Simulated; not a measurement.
Values are calculated unless marked as measured or tabulated.
All-electron atom: Rn LXXIV in [Ne] 3s2 3p1. Level of theory: scalar-relativistic Kohn-Sham, BLYP, spin-polarised, spherical densities, finite nucleus; open shells are filled with parallel spins first (spin-orbit coupling, left out, can overturn this in heavy ions); Fermi nuclear charge, rms radius 5.6915 fm (a radial shooting solver on a logarithmic mesh with Libxc functionals).

Normalised radial functions P(r) = r R(r), r in bohr:

| r | 2s down | 2p down | 3s down |
|---|---|---|---|
| 0.0005831 | 0.6707 | 0.0130 | 0.3483 |
| 0.000647 | 0.7231 | 0.0154 | 0.3755 |
| 0.0007237 | 0.7834 | 0.0185 | 0.4067 |
| 0.000803 | 0.8431 | 0.0219 | 0.4376 |
| 0.0008982 | 0.9115 | 0.0263 | 0.4730 |
| 0.0009966 | 0.9789 | 0.0311 | 0.5079 |
| 0.001106 | 1.0500 | 0.0368 | 0.5446 |
| 0.001237 | 1.1307 | 0.0442 | 0.5862 |
| 0.001373 | 1.2094 | 0.0523 | 0.6267 |
| 0.001523 | 1.2914 | 0.0619 | 0.6689 |
| 0.001703 | 1.3831 | 0.0742 | 0.7159 |
| 0.00189 | 1.4710 | 0.0878 | 0.7609 |
| 0.002114 | 1.5678 | 0.1051 | 0.8103 |
| 0.002346 | 1.6588 | 0.1243 | 0.8566 |
| 0.002603 | 1.7500 | 0.1469 | 0.9027 |
| 0.002911 | 1.8469 | 0.1757 | 0.9514 |
| 0.00323 | 1.9339 | 0.2073 | 0.9948 |
| 0.003585 | 2.0164 | 0.2445 | 1.0354 |
| 0.004009 | 2.0973 | 0.2916 | 1.0746 |
| 0.004449 | 2.1625 | 0.3431 | 1.1053 |
| 0.004976 | 2.2184 | 0.4081 | 1.1301 |
| 0.005521 | 2.2533 | 0.4785 | 1.1436 |
| 0.006127 | 2.2678 | 0.5602 | 1.1456 |
| 0.006853 | 2.2557 | 0.6621 | 1.1323 |
| 0.007604 | 2.2139 | 0.7712 | 1.1030 |
| 0.008505 | 2.1302 | 0.9060 | 1.0499 |
| 0.009437 | 2.0114 | 1.0485 | 0.9779 |
| 0.01047 | 1.8481 | 1.2090 | 0.8816 |
| 0.01171 | 1.6178 | 1.4027 | 0.7482 |
| 0.013 | 1.3498 | 1.6022 | 0.5952 |
| 0.01442 | 1.0275 | 1.8202 | 0.4134 |
| 0.01613 | 0.6195 | 2.0742 | 0.1863 |
| 0.0179 | 0.1866 | 2.3251 | -0.0513 |
| 0.02002 | -0.3317 | 2.6069 | -0.3307 |
| 0.02221 | -0.8519 | 2.8735 | -0.6044 |
| 0.02465 | -1.3965 | 3.1371 | -0.8820 |
| 0.02757 | -1.9910 | 3.4072 | -1.1702 |
| 0.03059 | -2.5287 | 3.6337 | -1.4110 |
| 0.03394 | -3.0285 | 3.8243 | -1.6071 |
| 0.03796 | -3.4956 | 3.9746 | -1.7450 |
| 0.04212 | -3.8366 | 4.0499 | -1.7836 |
| 0.04712 | -4.0780 | 4.0489 | -1.7071 |
| 0.05228 | -4.1676 | 3.9634 | -1.5120 |
| 0.05801 | -4.1188 | 3.7932 | -1.1909 |
| 0.06489 | -3.9137 | 3.5179 | -0.7096 |
| 0.072 | -3.5959 | 3.1867 | -0.1552 |
| 0.08053 | -3.1454 | 2.7670 | 0.5202 |
| 0.08936 | -2.6620 | 2.3416 | 1.1726 |
| 0.09915 | -2.1552 | 1.9071 | 1.7933 |
| 0.1109 | -1.6264 | 1.4577 | 2.3606 |
| 0.1231 | -1.1854 | 1.0814 | 2.7376 |
| 0.1365 | -0.8152 | 0.7611 | 2.9316 |
| 0.1527 | -0.5070 | 0.4883 | 2.9190 |
| 0.1695 | -0.3030 | 0.3022 | 2.7144 |
| 0.1895 | -0.1595 | 0.1662 | 2.3319 |
| 0.2103 | -0.0803 | 0.0877 | 1.8874 |
| 0.2334 | -0.0367 | 0.0423 | 1.4224 |
| 0.261 | -0.0140 | 0.0172 | 0.9630 |
| 0.2896 | -0.0051 | 0.0067 | 0.6153 |
| 0.3214 | -0.0016 | 0.0023 | 0.3595 |
| 0.3595 | -0.0004 | 0.0006 | 0.1808 |
| 0.3989 | -0.0001 | 0.0002 | 0.0857 |
| 0.4461 | 0.0000 | 0.0000 | 0.0337 |
| 0.495 | 0.0000 | 0.0000 | 0.0124 |

2s down: eigenvalue -24425 eV, 1 radial node at r = 0.0187 bohr, <r> = 0.0625 bohr, 90 % of the charge inside 0.0972 bohr. 2p down: eigenvalue -21741 eV, 0 radial nodes, <r> = 0.0571 bohr, 90 % of the charge inside 0.0930 bohr. 3s down: eigenvalue -9933.8 eV, 2 radial nodes at r = 0.0175, 0.0739 bohr, <r> = 0.151 bohr, 90 % of the charge inside 0.220 bohr.

The run behind this needed 0.1 s of wall time on one thread (processor not recorded).
